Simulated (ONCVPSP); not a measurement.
**Plane-wave convergence, ONCV potential for francium (Fr)**

```
Element                 : francium (Fr)
Generator               : ONCVPSP 4.0.1
Type                    : optimised norm-conserving Vanderbilt (ONCV)
Functional              : PBE
Relativity              : fully relativistic
Frozen core             : [Xe] 4f14 5d10
Valence charge          : 9
Reference configuration : 6s2 6p6 7p1
Partial waves           : 6s: rc 2.80 bohr, ncon 4, nbas 9, qcut 4.5 1/bohr, 1 projector; 6p+7p: rc 4.00 bohr, ncon 3, nbas 8, qcut 4.1 1/bohr, 3 projectors, debl 2.8 Ha; d scattering state at 0.18 Ha: rc 3.60 bohr, ncon 4, nbas 7, qcut 2.5 1/bohr, 3 projectors, debl 3.2 Ha
Local potential         : polynomial inside 1.85 bohr (lpopt 5, dvloc0 0 Ha)
Core correction         : none
```

Open shells are filled in proportion to 2j + 1.

In the d channel the program set the typed energies aside and used 0.050, 3.250, 6.450 Ha (j = l + 1/2; the other j can differ).

Task: For each optimised wave give the share of its norm inside rc, the residual kinetic energy above qcut (Ha) and the cutoffs (Ha) for errors of 10, 1, 0.1 and 0.01 mHa per electron.

Result:

| wave | norm inside rc | residual KE | 10 mHa | 1 mHa | 0.1 mHa | 0.01 mHa |
| --- | --- | --- | --- | --- | --- | --- |
| 6s | 0.948 | 9.4e-07 | 4.6 | 6.5 | 8.0 | 9.0 |
| 6p j=3/2 | 0.960 | 9.9e-09 | 2.1 | 2.8 | 4.1 | 5.7 |
| 7p j=3/2 | 0.037 | 2.7e-07 | 1.1 | 2.1 | 3.0 | 6.5 |
| p projector 3 j=3/2 | 0.183 | 2.2e-05 | 4.5 | 5.6 | 7.1 | 13.4 |
| 6p j=1/2 | 0.986 | 3.8e-09 | 2.9 | 3.9 | 4.7 | 5.4 |
| 7p j=1/2 | 0.064 | 3.4e-07 | 1.6 | 2.7 | 3.8 | 6.3 |
| p projector 3 j=1/2 | 0.194 | 8.2e-06 | 4.0 | 4.7 | 5.8 | 7.8 |
| d projector 1 j=5/2 | 0.181 | 1.1e-04 | 1.4 | 2.3 | 3.2 | 6.3 |
| d projector 2 j=5/2 | 0.176 | 7.8e-01 | 18.1 | 22.4 | 32.2 | 54.0 |
| d projector 3 j=5/2 | 0.142 | 1.6e+00 | 9.8 | 19.3 | 23.1 | 31.6 |
| d projector 1 j=3/2 | 0.311 | 2.6e-04 | 1.6 | 2.6 | 4.2 | 10.5 |
| d projector 2 j=3/2 | 0.180 | 6.9e-01 | 18.0 | 22.4 | 32.2 | 54.2 |
| d projector 3 j=3/2 | 0.145 | 1.7e+00 | 9.7 | 14.7 | 22.3 | 28.9 |

The occupied waves need 6.5 Ha and 8.0 Ha for 1 and 0.1 mHa. The cutoffs count occupied waves only; projector 2 of the d channel, the hardest unoccupied one, needs 22 Ha at the loose tolerance. Note: ghosts flagged at negative energy: s at -18.8 eV; GHOST(+) flagged for p3/2 at 48.8 eV, d3/2 at 74.4 eV, p1/2 at 85.7 eV, d3/2 at 241.7 eV, d5/2 at 242.7 eV. A true bound ghost makes a file unfit for plane-wave use. 2 of 4 tests not solved or not reliable.

Timing: the ONCVPSP run behind this took 12 s of wall time on one thread (processor not recorded).
